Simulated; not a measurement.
All-electron atom: Ru9+ in [Ar] 3d10 4s2 4p5. All-electron calculation, scalar-relativistic Kohn-Sham, XLYP, spin-polarised, spherical densities, finite nucleus; open shells are filled with parallel spins first (spin-orbit coupling, left out, can overturn this in heavy ions); Fermi nuclear charge, rms radius 4.4809 fm. Program: a radial shooting solver on a logarithmic mesh with Libxc functionals.

Normalised radial functions P(r) = r R(r), r in bohr:

r         3p down   3d up  4p down
0.004042   0.0180  0.0002   0.0080
0.004593   0.0227  0.0002   0.0101
0.005179   0.0281  0.0003   0.0125
0.005886   0.0352  0.0005   0.0157
0.00669    0.0441  0.0006   0.0197
0.007604   0.0552  0.0009   0.0246
0.008573   0.0679  0.0013   0.0303
0.009744   0.0846  0.0019   0.0377
0.01107    0.1050  0.0027   0.0468
0.01259    0.1299  0.0038   0.0579
0.01431    0.1601  0.0054   0.0713
0.01613    0.1938  0.0075   0.0863
0.01833    0.2364  0.0106   0.1052
0.02083    0.2865  0.0149   0.1275
0.02368    0.3447  0.0209   0.1532
0.0267     0.4067  0.0286   0.1807
0.03035    0.4805  0.0397   0.2133
0.03449    0.5612  0.0548   0.2488
0.0392     0.6466  0.0751   0.2862
0.04455    0.7334  0.1022   0.3239
0.05023    0.8116  0.1354   0.3575
0.05709    0.8850  0.1810   0.3883
0.06489    0.9398  0.2393   0.4100
0.07375    0.9655  0.3125   0.4178
0.08315    0.9531  0.3966   0.4078
0.0945     0.8900  0.5039   0.3737
0.1074     0.7659  0.6298   0.3110
0.1221     0.5743  0.7729   0.2175
0.1387     0.3150  0.9296   0.0938
0.1564     0.0171  1.0833  -0.0451
0.1778    -0.3428  1.2461  -0.2078
0.2021    -0.7206  1.3964  -0.3703
0.2297    -1.0825  1.5211  -0.5121
0.259     -1.3743  1.6024  -0.6058
0.2943    -1.6019  1.6397  -0.6429
0.3345    -1.7179  1.6179  -0.5982
0.3802    -1.7117  1.5347  -0.4637
0.4321    -1.5905  1.3952  -0.2446
0.4872    -1.3941  1.2237   0.0208
0.5537    -1.1303  1.0133   0.3374
0.6293    -0.8501  0.7941   0.6485
0.7153    -0.5899  0.5858   0.9110
0.8064    -0.3870  0.4144   1.0799
0.9166    -0.2250  0.2663   1.1548
1.042     -0.1176  0.1570   1.1165
1.184     -0.0545  0.0841   0.9819
1.346     -0.0221  0.0403   0.7860
1.517     -0.0083  0.0181   0.5840
1.724     -0.0025  0.0067   0.3854
1.96      -0.0006  0.0021   0.2281
2.228     -0.0001  0.0006   0.1195
2.511     0.0000  0.0001   0.0571
2.854     0.0000  0.0000   0.0221
3.244     0.0000  0.0000   0.0071

3p down: eigenvalue -608.60 eV, 1 radial node at r = 0.157 bohr, <r> = 0.402 bohr, 90 % of the charge inside 0.605 bohr. 3d up: eigenvalue -435.29 eV, 0 radial nodes, <r> = 0.382 bohr, 90 % of the charge inside 0.606 bohr. 4p down: eigenvalue -189.67 eV, 2 radial nodes at r = 0.151, 0.483 bohr, <r> = 1.01 bohr, 90 % of the charge inside 1.47 bohr.

The run behind this took 0.21 s of wall time on one thread (processor not recorded).
